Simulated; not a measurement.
Harmonic frequencies (cm⁻¹) at PBE0-D4/def2-TZVP from the program: 44, 65, 93, 106, 172, 192, 291, 449, 470, 500, 673, 690, 737, 762, 792, 830, 878, 881, 931, 935, 943, 967, 1131, 1280, 1387, 1442, 1446, 2196, 2198, 2217, 2235, 2235, 2510, 3052, 3134, 3144.

Each molecule was computed in one conformer, which needn't be the lowest.

Problem. Which molecule is it?
A. `C[SiH2]OB[SiH3]`
B. `C[SiH2][GeH2][OH]`
C. `CBO[SiH2][SiH3]`
D. `BOC([SiH3])[SiH3]`

Solution. A.

Wall times of runs on species here: PBE0-D4/def2-TZVP vibrational analysis (4 runs), 2.9 to 5.6 min each. They ran on 4 threads of various Arm Neoverse and Intel Xeon processors. Shared hosts; development build.
